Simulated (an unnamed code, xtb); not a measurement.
One start, two levels: C2H8F2Si2 (intended: SMILES C[Si@@H](F)[SiH2]CF), all coordinates scaled by 0.85.

```xyz
14

C      0.1201     1.7869    -1.1052
Si    -0.6237     0.6323    -0.3118
F     -1.5330    -0.0434    -1.1896
Si     0.6575    -0.6044     0.3444
C     -0.0813    -1.7585     1.1439
F     -0.8120    -2.3298     0.4236
H      0.7191     2.2295    -0.5270
H     -0.5148     2.4027    -1.4321
H      0.5979     1.4141    -1.8277
H     -1.2557     1.1240     0.6475
H      1.4508    -0.0116     1.1065
H      1.2888    -1.0975    -0.6148
H     -0.5716    -1.3827     1.8564
H      0.5579    -2.3616     1.4857
```
Charge 0, spin multiplicity 1.

With GFN2-xTB (xtb 6.7.1) the first stationary point (very flat minimum (lowest mode 17 cm⁻¹; its symmetry is not resolved)) lies 1483.4 kJ/mol below the start; the intended bonds are there; point group C1.

What does PBE-D3(BJ)/def2-TZVP, restricted (unnamed code) give from the same start?

The same connectivity: the first stationary point (minimum) lies 1220.7 kJ/mol below the start; the intended bonds are there; point group C1.
Distances (Å): C1–Si2 1.871, C1–H7 1.101, C1–H8 1.100, C1–H9 1.099, Si2–F3 1.628, Si2–Si4 2.356, Si2–H10 1.500, Si4–C5 1.913, Si4–H11 1.503, Si4–H12 1.498, C5–F6 1.410, C5–H13 1.103, C5–H14 1.103; angles (°): Si2–C1–H7 110.0, Si2–C1–H8 110.6, Si2–C1–H9 111.4, H7–C1–H8 108.2, H7–C1–H9 108.2, H8–C1–H9 108.5, C1–Si2–F3 108.7, C1–Si2–Si4 112.1, C1–Si2–H10 110.1, F3–Si2–Si4 109.3, F3–Si2–H10 106.9, Si4–Si2–H10 109.6, Si2–Si4–C5 112.1, Si2–Si4–H11 108.6 (the first ones only).  Bonds are judged by distance (1.2 times the sum of covalent radii, 1.32 for bridging hydrogen, 1.5 where pieces are held stiffly; atoms across a flat four-ring of two O, N, S or halogen bridges, and doubly bridged s-block atoms, are not joined).
